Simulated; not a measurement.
Results of a calculation; reference values are marked as such.
Polarisability of the nobelium ion No+, [Rn] 5f14 7s1, at imaginary frequency. Level of theory: scalar-relativistic Kohn-Sham, exchange-only LDA, spin-polarised, spherical densities, finite nucleus; open shells are filled with parallel spins first (spin-orbit coupling, left out, can overturn this in heavy ions); Fermi nuclear charge, rms radius 5.9 fm (estimated from 0.836 A^(1/3) + 0.57 fm) (a radial shooting solver on a logarithmic mesh with Libxc functionals). Response by self-consistent Sternheimer equations with the Hartree and adiabatic exchange-only LDA kernel, the relativistic mass of each level held fixed and spin-orbit coupling left out.

w (hartree),alpha1(iw) (bohr^3),alpha2(iw) (bohr^5)
0.00266,45.49,612.5
0.0143,45.24,607.9
0.0360,43.93,583.7
0.0697,40.22,519.0
0.118,33.50,412.0
0.186,25.22,293.6
0.280,17.82,194.6
0.413,12.44,123.0
0.605,8.807,75.04
0.892,6.258,44.31
1.35,4.274,25.07
2.12,2.651,13.09
3.59,1.395,5.851
6.94,0.5485,1.961
17.5,0.1232,0.3701

Static values: alpha1 = 45.50 bohr^3 (6.742 angstrom^3; uncoupled 72.26), alpha2 = 612.7 bohr^5, alpha3 = 6944 bohr^7. C6 = 378.2, C8 = 21800, triple-dipole C9 = 11260 atomic units. One-pole (London) frequency 4 C6 / (3 alpha1^2) = 0.244 hartree, against 0.356 for minus the highest occupied eigenvalue.

Cost: the run behind this took 2.5 s of wall time on one thread (processor not recorded).
